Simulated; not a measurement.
Gas-phase electronic energies from the program, PBE0-D4/def2-TZVP geometries. CBS: MP2 limit from def2 TZ/QZ plus the TZ coupled-cluster correction, frozen cores. Elements past krypton have def2 core potentials. For Sn outer-core shells are correlated without core-valence functions, which leaves a few kJ/mol of doubt a bond. One conformer a species, not always the lowest.

`[CH3][Al]([CH3])[SnH3]` + `[CH3][Al]([SiH3])[Cl]` → `C[SiH2][Al]([CH3])[Cl]` + `[CH3][AlH][SnH3]`  (formal exchange of groups at a C–Al bond)

```tsv
level	ΔE (kJ/mol)
MP2/def2-TZVPP	11.0
HF/CBS(def2)	5.8
```

(1) What does CCSD(T)/CBS give? (Estimate.)

Largest T1 diagnostic among the species: 0.013.

## Answers

(1) Computed: +11.7 kJ/mol. The listed levels differ from it by -0.7, -5.9 kJ/mol.

In def2-TZVPP, CCSD(T) changes the Hartree–Fock value by +5.1 kJ/mol (the triples alone add +0.6 kJ/mol) and MP2 changes it by +5.3 kJ/mol.

CCSD(T)/CBS has its own doubt, a few kJ/mol and more with outer-core shells, so smaller differences from it don't rank the levels.

Wall-clock times of runs on species here: CCSD(T)/def2-TZVPP single point (4 runs), 37 s to 4.9 min each. They ran on 2 to 4 threads of various AMD EPYC and Arm Neoverse processors (where recorded). Some shared hosts; development build.
